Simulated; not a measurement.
`[CH3][In]([NH2])[TeH]` + H–F → `[CH3][In]([F])[TeH]` + NH₃ at 700 K and 1 bar (ligand exchange at the In–N bond).

Calculated with an electronic-structure code (gas phase, PBE0-D4/def2-TZVP geometries, no zero-point term in ΔE). CBS: MP2 limit from def2 TZ/QZ plus the TZ coupled-cluster correction, frozen cores. This one scheme is used for every species. Elements past krypton have def2 core potentials. For In, Te outer-core shells are correlated without core-valence functions, which leaves a few kJ/mol of doubt a bond. One conformer a species, not always the lowest.

| species | CCSD(T)/CBS energy (Eh) | H − E (kJ/mol) | S (J/(mol·K)) |
| --- | --- | --- | --- |
| `[CH3][In]([NH2])[TeH]` | -553.95599 | 261.0 | 530.7 |
| H–F | -100.39570 | 45.2 | 198.5 |
| `[CH3][In]([F])[TeH]` | -597.86453 | 188.7 | 501.0 |
| NH₃ | -56.50880 | 116.9 | 226.5 |

H − E and S are ideal-gas, rigid-rotor, harmonic terms from PBE0-D4/def2-TZVP, for one conformer and one mirror image of each species. 1 Eh = 2625.50 kJ/mol, R = 8.31446 J/(mol·K).

Task: By hand: ΔE, ΔH, ΔS and ΔG.

Result: ΔE = (-597.86453) + (-56.50880) − (-553.95599) − (-100.39570) = -0.02164 Eh = -56.8 kJ/mol. Δ(H − E) = 188.7 + 116.9 − 261.0 − 45.2 = -0.6, so ΔH = -57.4 kJ/mol. ΔS = 501.0 + 226.5 − 530.7 − 198.5 = -1.7 J/(mol·K). ΔG = -57.4 − 700 × (-1.7)/1000 = -56.2 kJ/mol.

Task: By hand: the equilibrium constant, and the temperature at which ΔG would vanish if ΔH and ΔS stayed fixed.

Result: log₁₀ K = −ΔG/(RT ln 10) = 4.2. ΔG = 0 at ΔH/ΔS = 33765 K, far beyond where these terms or the molecules hold.

The number of gas molecules stays the same, so ΔS is small and ΔH decides. A doubt of 5 kJ/mol in ΔE shifts log₁₀ K by 0.4 here. Other conformers and mirror images would add mixing entropy, several J/(mol·K) or more a flexible species. Modes under 60 cm⁻¹, often nearly free rotors, make the harmonic entropy too high. These are equilibria of isolated gas molecules and say nothing of rates. Largest T1 diagnostic: 0.014 (customary marks: 0.02 for closed shells, 0.045 for open ones).

Wall-clock times of runs on species here (2 to 10 atoms): PBE0-D4/def2-TZVP relaxation (4 runs), 0.76 to 85 s each on 2 to 4 threads, plus one NVIDIA H100 GPU for one of the runs; PBE0-D4/def2-TZVP vibrational analysis (4 runs), 1.2 s to 2.3 min each on 2 to 4 threads, plus one NVIDIA H100 GPU for one of the runs. The processor was AMD EPYC 7R13 (where recorded). Some hosts and some GPUs were shared, and the program was a development build.
